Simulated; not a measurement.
A set of 12 reactions (group exchange), with CCSD(T)/CBS values in kJ/mol:

```json
{"reaction": "`C[Si@@H](Cl)S[Si@@H](F)Cl` + `C#N` → `N#C[SiH](F)Cl` + `C[SiH](S)Cl`", "ΔE": "42.7"}
{"reaction": "`C=NC[TeH]` + CH₃OH → `OC[TeH]` + `C=NC`", "ΔE": "1.0"}
{"reaction": "`O[B](F)[AlH][F]` + `[SiH3]Br` → `OB(F)[SiH2]Br` + `[F][AlH2]`", "ΔE": "-14.6"}
{"reaction": "`BN([SiH3])[SiH3]` + `C=CSC` → `BC(=C)SC` + `[SiH3]N[SiH3]`", "ΔE": "100.8"}
{"reaction": "`C[O][Mg][CH3]` + `CC#N` → `CCC#N` + `[CH3][Mg][OH]`", "ΔE": "-57.7"}
{"reaction": "`C=CC=S` + `CO[SiH](O)Cl` → `C=C[Si](O)(Cl)OC` + `C=S`", "ΔE": "-1.2"}
{"reaction": "`C=[CH][GeH2][SiH3]` + CH₃OH → `O[CH2][GeH2][SiH3]` + `C=C`", "ΔE": "14.9"}
{"reaction": "`B[Se]CF` + CH₃OH → `B[SeH]` + `COCF`", "ΔE": "-10.7"}
{"reaction": "`[AlH2][BH]Cl` + `[SiH3][SiH3]` → `[SiH3][SiH2]BCl` + `[AlH3]`", "ΔE": "-14.6"}
{"reaction": "`[ZnH][O][SiH2]Br` + `C#CCS` → `S[CH2][ZnH]` + `C#CO[SiH2]Br`", "ΔE": "187.9"}
{"reaction": "`O[Si]1(F)[AlH][SiH2]1` + `C#CC` → `F[SiH]1[AlH][SiH2]1` + `CC#CO`", "ΔE": "202.1"}
{"reaction": "`FC(F)=[CH][AlH2]` + `BCCl` → `[AlH2][BH]CCl` + `C=C(F)F`", "ΔE": "51.7"}
```

Isolated molecules relaxed with PBE0-D4/def2-TZVP; ΔE leaves out vibrations. CCSD(T)/CBS is the MP2 limit (def2-TZVPP, def2-QZVPP) plus CCSD(T) − MP2 in def2-TZVPP, frozen cores. This one scheme is used for every species. DFT in def2-TZVPP. B3LYP here is the variant with VWN-RPA as its local correlation; programs differ in this. def2 core potentials past Kr. For Br, Ge, Mg, Se, Te outer-core shells are correlated without core-valence functions, which leaves a few kJ/mol of doubt a bond. Scalar relativity is left out up to krypton. One conformer a species, not always the lowest. Close contacts that the SMILES don't draw, and that count in the energies: H···Al 1.96 Å in `O[Si]1(F)[AlH][SiH2]1`; H···Al 1.93 Å in `F[SiH]1[AlH][SiH2]1`; Cl···B 2.18 Å in `[AlH2][BH]CCl`.

(1) Give the mean, mean absolute and largest difference (level minus CCSD(T)/CBS, kJ/mol) for: PBE-D4, r2SCAN-D4, PBE0-D4, ωB97M-V, B2PLYP, r2SCAN, B3LYP, SCS-MP2/def2-TZVPP, CCSD/def2-TZVPP, HF/def2-QZVPP, MP2/def2-QZVPP, SCS-MP2/def2-QZVPP, HF/CBS(def2), CCSD/CBS(def2). (Best estimate.)

The largest T1 diagnostic in the set is 0.016, for `C=S` (customary mark 0.02).

CCSD(T)/CBS is a level of theory with its own doubt, and the functionals carry their triple-zeta basis error, so these figures describe this set and don't rank the functionals.

Results:

(1) Computed: 
| level | mean | mean absolute | largest |
| --- | --- | --- | --- |
| PBE-D4 | -4.2 | 8.3 | -27.3 |
| r2SCAN-D4 | -1.6 | 4.9 | 13.0 |
| PBE0-D4 | -3.3 | 6.2 | -22.4 |
| ωB97M-V | -2.0 | 3.7 | -11.1 |
| B2PLYP | -0.3 | 4.8 | 9.6 |
| r2SCAN | -1.6 | 5.2 | 14.7 |
| B3LYP | -1.4 | 8.3 | -15.6 |
| SCS-MP2/def2-TZVPP | 0.8 | 2.6 | 8.3 |
| CCSD/def2-TZVPP | -0.9 | 3.0 | -8.4 |
| HF/def2-QZVPP | 2.3 | 10.2 | 30.4 |
| MP2/def2-QZVPP | 1.6 | 3.3 | 5.9 |
| SCS-MP2/def2-QZVPP | 1.6 | 2.5 | 9.2 |
| HF/CBS(def2) | 2.3 | 10.2 | 30.5 |
| CCSD/CBS(def2) | 0.3 | 1.6 | 4.6 |

Wall-clock times of runs on species here (3 to 14 atoms): PBE-D4/def2-TZVPP single point (46 runs), 0.35 to 4.5 s each on 2 to 4 threads, plus one NVIDIA H100 GPU for 2 of the runs; r2SCAN-D4/def2-TZVPP single point (46 runs), 0.6 to 9 s each on 2 to 4 threads, plus one NVIDIA H100 GPU for 2 of the runs; wB97M-V/def2-TZVPP single point (46 runs), 0.95 to 20 s each on 2 to 4 threads, plus one NVIDIA H100 GPU for 2 of the runs; MP2/def2-QZVPP single point (33 runs), 3.4 to 33 s each on 2 to 4 threads, plus one NVIDIA H100 GPU for 3 of the runs; PBE0-D4/def2-TZVP relaxation (46 runs), 1.1 s to 3.3 min each on 2 to 4 threads, plus one NVIDIA H100 GPU for 3 of the runs; PBE0-D4/def2-TZVP vibrational analysis (39 runs), 3 s to 3.5 min each on 2 to 4 threads. They ran on various AMD EPYC, Arm Neoverse and Intel Xeon processors (where recorded). Some hosts and some GPUs were shared with other jobs. The program was a development build.
